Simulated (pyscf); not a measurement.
Single points on ωB97X-D3(BJ)/def2-SVP structures (PySCF, gas phase). Correlated levels are frozen-core, on RHF or UHF. ΔMP2 is the change of the MP2 total energy from the triple- to the quadruple-zeta basis.

SMILES: [F][Al]([F])[Br]
```xyz
4

F      0.0295     0.2732     1.0421
Al    -1.0652    -0.4969     0.0751
F     -0.7706    -2.0648    -0.3510
Br    -2.8832     0.5434    -0.6279
```

Task: How much does it cost (ΔH, 298 K, CCSD(T)/def2-TZVPP + ΔMP2(QZVPP)) to split F–Al(F)–Br (SMILES [F][Al]([F])[Br]) at its Al–Br bond into [F–Al–F]• + Br•?

Result: Al–Br to [F–Al–F]• + Br•: 104.5 kcal/mol. The radicals are drawn with the spin at the cut bond; how far it spreads was not checked. The CCSD(T) − MP2 part came from the unnamed code, without density fitting, on the same reference. The frozen core leaves the 3d shell of Br correlated in the MP2 and CC values (the 2s and 2p shells of Al are frozen), and def2-TZVPP describes it poorly, which can shift differences by a few kcal/mol. Left out: the spin-orbit lowering of Br, which is large for Br, Se, Te and I. Elements up to Kr have no core potential and no relativistic terms here.
